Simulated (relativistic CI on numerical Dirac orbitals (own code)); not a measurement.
**Og⁹⁹⁺: computed level list**

These numbers are calculated, not measured: Dirac-Coulomb-Breit CI, separate exchange-only KLI orbitals for each configuration, QED by a radiative potential, unscaled Slater integrals (own radial code, finite nucleus).

CI space (outside the closed core [Ne]): 3s²3p⁶3d, 3s²3p⁵3d², 3s3p⁶3d², 3s²3p⁶4s, 3s²3p⁶4p, 3s²3p⁶4d, 3s²3p⁵3d4s, 3s²3p⁶4f, 3s²3p⁵3d4p, 3p⁶3d³, 3p⁵3d⁴, 3p⁵3d³4s. Double excitations out of closed p, d and f shells are left out; levels of such configurations are missing from the list, as are those of other unlisted configurations, and high levels can miss mixing partners. These lack a partner that the ground configuration has and come out too high: 3s²3p⁵3d4p.

The lowest level is 3s²3p⁶3d ²D3/2, with 100 % of that term; Hund's rules for 3s²3p⁶3d give ²D with J = 3/2, in agreement.

```
No.  Configuration  Term     J   E (Ry)    %  Next component (%)       jj configuration (%)
  1       3s²3p⁶3d    ²D   3/2    0.000  100                                    3d3/2 (100)
  2     3p⁵3d²(3F)   ⁴D°   3/2   34.971   32              28 ⁴F°      3p3/2^3 3d3/2^2 (100)
  3     3p⁵3d²(3F)   ⁴D°   1/2   35.761   72              25 ²P°       3p3/2^3 3d3/2^2 (99)
  4     3p⁵3d²(3F)   ²G°   7/2   35.831   36              29 ²F°      3p3/2^3 3d3/2^2 (100)
  5     3p⁵3d²(3F)   ⁴F°   5/2   35.837   30              24 ²D°      3p3/2^3 3d3/2^2 (100)
  6     3p⁵3d²(1S)   ²P°   3/2   39.561   39              18 ²D°      3p3/2^3 3d3/2^2 (100)
  7       3s²3p⁶3d    ²D   5/2   48.832  100                                    3d5/2 (100)
  8     3p⁵3d²(3F)   ⁴D°   5/2   82.858   48              24 ²F°  3p3/2^3 3d3/2 3d5/2 (100)
  9     3p⁵3d²(3F)   ⁴G°   9/2   83.101   69              22 ²G°  3p3/2^3 3d3/2 3d5/2 (100)
 10     3p⁵3d²(3F)   ⁴F°   7/2   83.770   49              22 ⁴D°  3p3/2^3 3d3/2 3d5/2 (100)
 11     3p⁵3d²(1G)   ²H°  11/2   84.344   78              22 ⁴G°  3p3/2^3 3d3/2 3d5/2 (100)
 12     3p⁵3d²(3F)   ⁴D°   3/2   84.489   49              32 ²D°  3p3/2^3 3d3/2 3d5/2 (100)
 13     3p⁵3d²(3P)   ⁴P°   5/2   84.589   40              28 ²F°  3p3/2^3 3d3/2 3d5/2 (100)
 14     3p⁵3d²(3F)   ²G°   7/2   84.770   42              29 ²F°  3p3/2^3 3d3/2 3d5/2 (100)
 15     3p⁵3d²(3P)   ²S°   1/2   85.949   38              28 ⁴P°  3p3/2^3 3d3/2 3d5/2 (100)
 16     3p⁵3d²(1G)   ²G°   7/2   86.366   37              35 ²F°  3p3/2^3 3d3/2 3d5/2 (100)
 17     3p⁵3d²(3P)   ⁴D°   5/2   86.705   52              37 ²D°  3p3/2^3 3d3/2 3d5/2 (100)
 18     3p⁵3d²(1G)   ²G°   9/2   86.854   66              21 ²H°  3p3/2^3 3d3/2 3d5/2 (100)
 19     3p⁵3d²(3P)   ⁴S°   3/2   87.344   40              28 ²D°  3p3/2^3 3d3/2 3d5/2 (100)
 20     3p⁵3d²(3F)   ²D°   3/2   89.728   49              21 ⁴F°  3p3/2^3 3d3/2 3d5/2 (100)
 21     3p⁵3d²(1G)   ²F°   5/2   90.254   79              13 ²D°  3p3/2^3 3d3/2 3d5/2 (100)
 22     3p⁵3d²(3P)   ²P°   1/2   90.998   73              21 ⁴D°   3p3/2^3 3d3/2 3d5/2 (99)
 23     3p⁵3d²(3F)   ⁴G°  11/2  131.667   78              22 ²H°      3p3/2^3 3d5/2^2 (100)
 24     3p⁵3d²(1D)   ²D°   5/2  133.046   53              18 ²F°      3p3/2^3 3d5/2^2 (100)
 25     3p⁵3d²(3F)   ⁴F°   9/2  133.174   53              40 ²G°      3p3/2^3 3d5/2^2 (100)
 26     3p⁵3d²(1D)   ²F°   7/2  133.784   51              42 ⁴D°      3p3/2^3 3d5/2^2 (100)
 27     3p⁵3d²(1D)   ²P°   1/2  134.902   60              25 ²S°      3p3/2^3 3d5/2^2 (100)
 28     3p⁵3d²(3F)   ²F°   7/2  136.607   48              32 ⁴D°      3p3/2^3 3d5/2^2 (100)
 29     3p⁵3d²(1S)   ²P°   3/2  138.069   50              27 ²D°      3p3/2^3 3d5/2^2 (100)
 30     3p⁵3d²(3F)   ²D°   5/2  139.360   59              16 ²F°      3p3/2^3 3d5/2^2 (100)
```

Energies count from the lowest computed level; ° marks odd parity. Percentages are summed over parent terms; the parents shown are those of the largest component, closed shells are left out there. Filled j subshells are mostly left out of the jj labels.

The mean weight of the leading LS term, summed over parents, in these 30 levels is 56 %, and that of the leading jj configuration (from the same eigenvectors) 100 %, so jj coupling describes them better and the LS labels are nominal.

At this charge energies of transitions that change n are usually good to better than 1 %, and those within a shell (Δn = 0) to a few per cent.

LS names give the leading component of a level, which can be under half, so a name can repeat, a term be missing and a line seem to break the LS rules.

Time and hardware: the calculation behind this took 0.95 s (wall time) on one thread of Arm Neoverse N1. The host was shared, so the time is rough.
